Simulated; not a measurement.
A set of 12 reactions (hydrogenolysis), with CCSD(T)/CBS values in kJ/mol:

| reaction | ΔE |
| --- | --- |
| `C=[C]([AlH2])[SiH2]S` + H₂ → `[SiH3]S` + `C=[CH][AlH2]` | 12.6 |
| `[SeH][SiH2]Br` + H₂ → H₂Se + `[SiH3]Br` | 46.2 |
| `NB(F)S` + H₂ → `FBS` + NH₃ | 87.3 |
| `[SiH3]C[CH2][GeH3]` + H₂ → `C[CH2][GeH3]` + SiH₄ | -28.1 |
| `OC(F)S[SiH3]` + H₂ → `OCS[SiH3]` + H–F | -66.2 |
| `O[SiH2]B(O)F` + H₂ → `OBF` + `O[SiH3]` | -48.7 |
| `BO[CH2][AlH2]` + H₂ → `BOC` + `[AlH3]` | -38.6 |
| `C=C([SiH3])S` + H₂ → `C=C[SiH3]` + H₂S | -56.9 |
| `CC(C)(C)[O][Zn][F]` + H₂ → `[F][ZnH]` + `CC(C)(C)O` | 4.4 |
| `F[SiH2][TeH]` + H₂ → H₂Te + `F[SiH3]` | 43.7 |
| `OCOB[SiH3]` + H₂ → `COB[SiH3]` + H₂O | -79.8 |
| `CNC(C)C` + H₂ → `CCNC` + CH₄ | -60.4 |

Computed with an electronic-structure code on PBE0-D4/def2-TZVP structures; ΔE is electronic, products minus reactants. CCSD(T)/CBS is the MP2 limit (def2-TZVPP, def2-QZVPP) plus CCSD(T) − MP2 in def2-TZVPP, frozen cores. Small cases extrapolate CCSD(T) itself. Functionals use def2-TZVPP. B3LYP here is the variant with VWN-RPA as its local correlation; programs differ in this. Elements past krypton have def2 core potentials. For Br, Ge, Se, Te outer-core shells are correlated without core-valence functions, which leaves a few kJ/mol of doubt a bond. Scalar relativity is left out up to krypton. Each species was taken in one conformer, which may not be the lowest. Close contacts that the SMILES don't draw, and that count in the energies: S···Al 2.57 Å in `C=[C]([AlH2])[SiH2]S`.

Task: Give the mean, mean absolute and largest difference (level minus CCSD(T)/CBS, kJ/mol) for: r2SCAN-D4, PBE0-D4, ωB97X-V, B2PLYP, r2SCAN, B3LYP, HF/def2-TZVPP, SCS-MP2/def2-TZVPP, CCSD/def2-TZVPP, CCSD(T)/def2-TZVPP, HF/def2-QZVPP, SCS-MP2/def2-QZVPP, HF/CBS(def2), CCSD/CBS(def2). (Estimate.)

Result: The calculation gave: 
| level | mean | mean absolute | largest |
| --- | --- | --- | --- |
| r2SCAN-D4 | 5.1 | 6.4 | 19.3 |
| PBE0-D4 | 1.2 | 4.8 | -15.4 |
| ωB97X-V | -1.2 | 5.8 | 15.8 |
| B2PLYP | -5.7 | 7.0 | -13.1 |
| r2SCAN | 3.5 | 5.8 | 19.0 |
| B3LYP | -10.4 | 12.0 | -23.6 |
| HF/def2-TZVPP | -25.2 | 25.6 | -52.7 |
| SCS-MP2/def2-TZVPP | -3.3 | 4.0 | -8.4 |
| CCSD/def2-TZVPP | -7.9 | 8.0 | -14.8 |
| CCSD(T)/def2-TZVPP | -2.6 | 4.1 | -9.4 |
| HF/def2-QZVPP | -25.2 | 25.4 | -53.1 |
| SCS-MP2/def2-QZVPP | -2.0 | 2.5 | -7.5 |
| HF/CBS(def2) | -25.2 | 25.4 | -53.2 |
| CCSD/CBS(def2) | -5.3 | 5.3 | -10.2 |

The largest T1 diagnostic in the set is 0.018, for `[F][ZnH]` (customary mark 0.02).

CCSD(T)/CBS is a level of theory with its own doubt, and the functionals carry their triple-zeta basis error, so these figures describe this set and don't rank the functionals.

Wall times of runs on species here (2 to 16 atoms): PBE0-D4/def2-TZVPP single point (37 runs), 0.05 to 6 s each on 2 to 4 threads, plus one NVIDIA H100 GPU for 2 of the runs; wB97X-V/def2-TZVPP single point (37 runs), 0.15 to 13 s each on 2 to 4 threads, plus one NVIDIA H100 GPU for 2 of the runs; PBE0-D4/def2-TZVP relaxation (37 runs), 0.15 to 56 s each on 2 to 4 threads, plus one NVIDIA H100 GPU for 2 of the runs; PBE0-D4/def2-TZVP vibrational analysis (34 runs), 0.15 s to 4.9 min each on 2 to 4 threads, plus one NVIDIA H100 GPU for one of the runs. They ran on various AMD EPYC, Arm Neoverse and Intel Xeon processors (where recorded). Some hosts and some GPUs were shared, so the times are rough. The program was a development build.
